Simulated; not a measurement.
`CC([SiH3])BF` + `N[SiH3]` → `CN[SiH3]` + `FBC[SiH3]` at 600 K and 1 bar (substitution at a C–C bond).

Calculated with an electronic-structure code (gas phase, PBE0-D4/def2-TZVP geometries, no zero-point term in ΔE). CCSD(T)/CBS adds triple-zeta CCSD(T) − MP2 to the extrapolated MP2 energy (def2 sets, frozen cores). This one scheme is used for every species. Each species was taken in one conformer, which may not be the lowest.

| species | CCSD(T)/CBS energy (Eh) | H − E (kJ/mol) | S (J/(mol·K)) |
| --- | --- | --- | --- |
| `CC([SiH3])BF` | -494.64125 | 320.1 | 460.4 |
| `N[SiH3]` | -346.80422 | 170.6 | 320.8 |
| `CN[SiH3]` | -386.04948 | 257.3 | 374.7 |
| `FBC[SiH3]` | -455.38583 | 232.5 | 407.7 |

H − E and S are ideal-gas, rigid-rotor, harmonic terms from PBE0-D4/def2-TZVP, for one conformer and one mirror image of each species. 1 Eh = 2625.50 kJ/mol, R = 8.31446 J/(mol·K).

Problem. By hand: ΔE, ΔH, ΔS and ΔG.

Solution. ΔE = (-386.04948) + (-455.38583) − (-494.64125) − (-346.80422) = 0.01016 Eh = 26.7 kJ/mol. Δ(H − E) = 257.3 + 232.5 − 320.1 − 170.6 = -0.9, so ΔH = 25.8 kJ/mol. ΔS = 374.7 + 407.7 − 460.4 − 320.8 = 1.2 J/(mol·K). ΔG = 25.8 − 600 × (1.2)/1000 = 25.1 kJ/mol.

Problem. By hand: the equilibrium constant, and the temperature at which ΔG would vanish if ΔH and ΔS stayed fixed.

Solution. log₁₀ K = −ΔG/(RT ln 10) = -2.2. ΔG = 0 at ΔH/ΔS = 21500 K, far beyond where these terms or the molecules hold.

The number of gas molecules stays the same, so ΔS is small and ΔH decides. A doubt of 5 kJ/mol in ΔE shifts log₁₀ K by 0.4 here. Other conformers and mirror images would add mixing entropy, several J/(mol·K) or more a flexible species. These are equilibria of isolated gas molecules and say nothing of rates. Largest T1 diagnostic: 0.012 (customary marks: 0.02 for closed shells, 0.045 for open ones).

Wall times of runs on species here (7 to 13 atoms): PBE0-D4/def2-TZVP relaxation (4 runs), 4 to 38 s each; PBE0-D4/def2-TZVP vibrational analysis (4 runs), 15 s to 2.8 min each. They ran on 2 to 4 threads of various Arm Neoverse and Intel Xeon processors (where recorded). Some hosts were shared with other jobs. The program was a development build.
